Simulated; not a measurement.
Program: an electronic-structure code.

Input file:

```yaml
crystal:
  periodic: [false, false, false]
  atoms:
    - { symbol: Si, position_ang: [-0.333142, 0.095261, 0.203856] }
    - { symbol: "N", position_ang: [0.381908, -0.051381, 1.784587] }
    - { symbol: C, position_ang: [-0.048112, 0.735452, 2.930663] }
    - { symbol: H, position_ang: [-1.039902, 1.177125, 2.738982] }
    - { symbol: H, position_ang: [-0.123257, 0.099766, 3.83781] }
    - { symbol: H, position_ang: [0.656418, 1.563159, 3.165418] }
    - { symbol: C, position_ang: [1.669858, -0.704652, 1.971794] }
    - { symbol: H, position_ang: [1.64726, -1.374773, 2.856311] }
    - { symbol: H, position_ang: [1.910803, -1.320415, 1.088831] }
    - { symbol: H, position_ang: [2.495487, 0.023954, 2.127219] }
    - { symbol: H, position_ang: [0.425164, 0.891937, -0.830054] }
    - { symbol: H, position_ang: [-1.631947, 0.805284, 0.499437] }
    - { symbol: "N", position_ang: [-0.433359, -1.478645, -0.532882] }
    - { symbol: C, position_ang: [-1.090825, -2.588658, 0.142455] }
    - { symbol: H, position_ang: [-1.208538, -2.360505, 1.214841] }
    - { symbol: H, position_ang: [-2.09466, -2.80665, -0.282342] }
    - { symbol: H, position_ang: [-0.486215, -3.515303, 0.058089] }
    - { symbol: C, position_ang: [-0.184246, -1.717779, -1.945749] }
    - { symbol: H, position_ang: [-1.121756, -1.884406, -2.519296] }
    - { symbol: H, position_ang: [0.338438, -0.855937, -2.392358] }
    - { symbol: H, position_ang: [0.451626, -2.616732, -2.086117] }
basis:
  gaussian: { orbitals: "6-31G*" }
hamiltonian:
  xc: pbe
neb:
  order_check: false
  images: 5
  f_tol: 0.05
  max_iterations: 8
  final_atoms:
    - { symbol: Si, position_ang: [0.01621205, 0.27596776, -0.36078484] }
    - { symbol: "N", position_ang: [1.19010321, -0.16849007, 1.45151791] }
    - { symbol: C, position_ang: [0.5672024, -1.11411005, 2.3965302] }
    - { symbol: H, position_ang: [0.31678223, -2.03993932, 1.85773313] }
    - { symbol: H, position_ang: [1.22675008, -1.34617548, 3.25575905] }
    - { symbol: H, position_ang: [-0.36676128, -0.66325975, 2.76767673] }
    - { symbol: C, position_ang: [1.55975234, 1.11423376, 2.08134551] }
    - { symbol: H, position_ang: [2.2572053, 0.97903785, 2.92905781] }
    - { symbol: H, position_ang: [2.0191119, 1.76266092, 1.31804564] }
    - { symbol: H, position_ang: [0.6389715, 1.59949052, 2.44227201] }
    - { symbol: H, position_ang: [2.03840667, -0.5971016, 1.05942106] }
    - { symbol: H, position_ang: [-1.04453948, 0.79330603, 0.64949252] }
    - { symbol: "N", position_ang: [-0.77255313, -1.2894136, -0.6520481] }
    - { symbol: C, position_ang: [-1.94846552, -1.8415431, 0.00439545] }
    - { symbol: H, position_ang: [-2.34055386, -1.12622825, 0.74321251] }
    - { symbol: H, position_ang: [-2.75358705, -2.05751667, -0.73120435] }
    - { symbol: H, position_ang: [-1.73155131, -2.80123919, 0.52666159] }
    - { symbol: C, position_ang: [-0.27445752, -2.16237888, -1.70754686] }
    - { symbol: H, position_ang: [-1.06299314, -2.38123397, -2.45942543] }
    - { symbol: H, position_ang: [0.56941378, -1.67786723, -2.227205] }
    - { symbol: H, position_ang: [0.07655381, -3.14209765, -1.31341156] }
  initial_path:
    images:
      - { positions_ang: [[-0.333142, 0.095261, 0.203856], [0.381908, -0.051381, 1.784587], [-0.048112, 0.735452, 2.930663], [-1.039902, 1.177125, 2.738982], [-0.123257, 0.099766, 3.83781], [0.656418, 1.563159, 3.165418], [1.669858, -0.704652, 1.971794], [1.64726, -1.374773, 2.856311], [1.910803, -1.320415, 1.088831], [2.495487, 0.023954, 2.127219], [0.425164, 0.891937, -0.830054], [-1.631947, 0.805284, 0.499437], [-0.433359, -1.478645, -0.532882], [-1.090825, -2.588658, 0.142455], [-1.208538, -2.360505, 1.214841], [-2.09466, -2.80665, -0.282342], [-0.486215, -3.515303, 0.058089], [-0.184246, -1.717779, -1.945749], [-1.121756, -1.884406, -2.519296], [0.338438, -0.855937, -2.392358], [0.451626, -2.616732, -2.086117]] }
      - { positions_ang: [[-0.21899115, 0.06438905, 0.13701377], [0.61846002, -0.03009959, 1.75935274], [-0.0795794, 0.36196076, 2.75433159], [-0.94631153, 0.44624177, 2.40187014], [-0.04404949, -0.25408799, 3.663409], [0.1989798, 1.21599308, 3.00582285], [1.87221671, -0.33522822, 2.1429556], [1.93557667, -1.04593299, 2.97973376], [2.32071125, -0.70115773, 1.32618315], [2.35514278, 0.46849087, 2.42327024], [0.82765675, 0.6032229, -0.43679894], [-1.31455781, 0.93209683, 0.16599415], [-0.55719134, -1.48325322, -0.56743541], [-1.24870557, -2.51316759, 0.18602058], [-1.21371595, -2.30523944, 1.24867207], [-2.27848106, -2.57962082, -0.12323255], [-0.79000901, -3.48488369, 0.03741086], [-0.35728572, -1.75560214, -1.9849442], [-1.24624428, -1.688493, -2.55562616], [0.32331412, -1.07966998, -2.41034619], [0.02406722, -2.71985687, -2.12216208]] }
      - { positions_ang: [[-0.1048403, 0.03351709, 0.07017154], [0.85501204, -0.00881817, 1.73411847], [-0.11104679, -0.01153047, 2.57800019], [-0.85272106, -0.28464146, 2.06475828], [0.03515801, -0.60794198, 3.489008], [-0.2584584, 0.86882716, 2.8462277], [2.07457542, 0.03419556, 2.31411721], [2.22389334, -0.71709298, 3.10315653], [2.73061949, -0.08190046, 1.56353531], [2.21479855, 0.91302775, 2.71932149], [1.23014949, 0.31450881, -0.04354387], [-0.99716862, 1.05890966, -0.16744871], [-0.68102368, -1.48786145, -0.60198881], [-1.40658613, -2.43767717, 0.22958617], [-1.2188939, -2.24997388, 1.28250315], [-2.46230213, -2.35259164, 0.03587691], [-1.09380303, -3.45446437, 0.01673271], [-0.53032544, -1.79342528, -2.02413939], [-1.37073257, -1.49258, -2.59195632], [0.30819024, -1.30340297, -2.42833437], [-0.40349156, -2.82298174, -2.15820716]] }
      - { positions_ang: [[0.00931054, 0.00264514, 0.00332931], [1.09156406, 0.01246324, 1.70888421], [-0.14251419, -0.38502171, 2.40166878], [-0.75913059, -1.01552469, 1.72764642], [0.11436552, -0.96179597, 3.314607], [-0.7158966, 0.52166124, 2.68663255], [2.27693413, 0.40361935, 2.48527881], [2.51221001, -0.38825298, 3.22657929], [3.14052774, 0.5373568, 1.80088746], [2.07445433, 1.35756462, 3.01537273], [1.63264224, 0.02579471, 0.34971119], [-0.67977943, 1.18572249, -0.50089156], [-0.80485602, -1.49246967, -0.63654222], [-1.5644667, -2.36218676, 0.27315175], [-1.22407185, -2.19470832, 1.31633422], [-2.64612319, -2.12556246, 0.19498636], [-1.39759704, -3.42404506, -0.00394543], [-0.70336515, -1.83124842, -2.06333459], [-1.49522085, -1.29666699, -2.62828649], [0.29306636, -1.52713595, -2.44632256], [-0.83105033, -2.9261066, -2.19425225]] }
      - { positions_ang: [[0.01161105, 0.09375268, -0.11804207], [1.12441045, -0.04785453, 1.62309544], [0.09405801, -0.62805116, 2.39995592], [-0.40049298, -1.35699624, 1.77100865], [0.48516038, -1.08992247, 3.29499102], [-0.59951816, 0.12668757, 2.71364728], [2.03787354, 0.64049082, 2.35063438], [2.42720844, 0.06751063, 3.12740546], [2.76672246, 0.94579151, 1.63994019], [1.59596005, 1.43820659, 2.82433916], [1.76789705, -0.18183739, 0.58628115], [-0.80136611, 1.054917, -0.1174302], [-0.79408839, -1.42478432, -0.64171084], [-1.69246631, -2.18863887, 0.18356632], [-1.59623252, -1.8385483, 1.12529365], [-2.68194448, -2.10288053, -0.11374387], [-1.50891513, -3.2164431, 0.17292358], [-0.56039594, -1.94162524, -1.94473868], [-1.35114495, -1.65818932, -2.57199947], [0.38518217, -1.57737971, -2.37328337], [-0.52851562, -2.99810362, -1.90063868]] }
      - { positions_ang: [[0.01391155, 0.18486022, -0.23941345], [1.15725683, -0.1081723, 1.53730668], [0.33063021, -0.8710806, 2.39824306], [-0.04185538, -1.69846778, 1.81437089], [0.85595523, -1.21804898, 3.27537504], [-0.48313972, -0.26828609, 2.740662], [1.79881294, 0.87736229, 2.21598994], [2.34220687, 0.52327424, 3.02823163], [2.39291718, 1.35422622, 1.47899292], [1.11746578, 1.51884855, 2.63330559], [1.90315186, -0.3894695, 0.82285111], [-0.92295279, 0.92411152, 0.26603116], [-0.78332076, -1.35709896, -0.64687947], [-1.82046592, -2.01509099, 0.09398089], [-1.96839319, -1.48238827, 0.93425308], [-2.71776576, -2.0801986, -0.42247411], [-1.62023322, -3.00884115, 0.34979258], [-0.41742673, -2.05200206, -1.82614277], [-1.20706904, -2.01971165, -2.51571245], [0.47729797, -1.62762347, -2.30024418], [-0.2259809, -3.07010064, -1.60702512]] }
      - { positions_ang: [[0.01621205, 0.27596776, -0.36078484], [1.19010321, -0.16849007, 1.45151791], [0.5672024, -1.11411005, 2.3965302], [0.31678223, -2.03993932, 1.85773313], [1.22675008, -1.34617548, 3.25575905], [-0.36676128, -0.66325975, 2.76767673], [1.55975234, 1.11423376, 2.08134551], [2.2572053, 0.97903785, 2.92905781], [2.0191119, 1.76266092, 1.31804564], [0.6389715, 1.59949052, 2.44227201], [2.03840667, -0.5971016, 1.05942106], [-1.04453948, 0.79330603, 0.64949252], [-0.77255313, -1.2894136, -0.6520481], [-1.94846552, -1.8415431, 0.00439545], [-2.34055386, -1.12622825, 0.74321251], [-2.75358705, -2.05751667, -0.73120435], [-1.73155131, -2.80123919, 0.52666159], [-0.27445752, -2.16237888, -1.70754686], [-1.06299314, -2.38123397, -2.45942543], [0.56941378, -1.67786723, -2.227205], [0.07655381, -3.14209765, -1.31341156]] }
  spring: -5.0
```

Launched with:

```bash
$ dft run input.yaml --threads 4 --pin off --max-ram 5120MiB --backend cpu --events-out ev --progress --plain --runs-dir out
```

Task: What happens when this is run?

Result: The program refused the input.

```
Error: invalid value for `neb.spring`: must be finite and > 0; got -5 eV/Å²
```

The PBE/6-31G* path search behind this (21 atoms in its input) lasted 0.03 s of wall time on 4 threads of Arm Neoverse V1. The host was shared with other jobs. The program was a development build.
